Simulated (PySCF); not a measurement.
**Polarisability and C₆ of Rn²⁺ (radon, charge +2)**

[Xe] 4f14 5d10 6s2 6p4, high-spin 3P determinant. Computed with PySCF 2.14 in aug-cc-pV5Z-PP with ECP60MDF (8s8p6d4f3g2h, 139 functions), with a scalar-relativistic core potential. Coupled (time-dependent) response in atomic units; α is the mean over directions.

```csv
method,mean α (bohr³),"α xx, yy, zz",C₆ (like pair),S(−4)
PBE,15.51,"15.13, 16.29, 15.13",131.7,37.34
```

S(−4) is the Cauchy moment in α(ω) = α(0) + S(−4) ω² + …

Spin-orbit coupling is absent.

α(iu) at PBE:

```
u (hartree)  α(iu) (bohr³)
          0          15.51
     0.0500          15.42
      0.100          15.15
      0.200          14.17
      0.300          12.84
      0.500          10.02
      0.750          7.254
       1.00          5.423
       1.50          3.402
       2.00          2.388
       3.00          1.406
       5.00         0.6666
```

A single London oscillator, α(iu) = α/(1 + u²/ω²), gives C₆ = (3/4) ω α². Matching the computed C₆ needs ω = 4 × 131.7 / (3 × 15.51²) = 0.730 hartree.

For an ion, C₆ is the dispersion term alone; charge-induced terms of lower order in 1/R come first.

The components differ because the open shell of this determinant is not spherical; for a pure term their mean is the scalar polarisability.

Energies and moments cover only the electrons outside the core potential. Spin-orbit coupling is strong in this species (close to jj coupling), so the high-spin LS determinant is a model state, not a physical level.
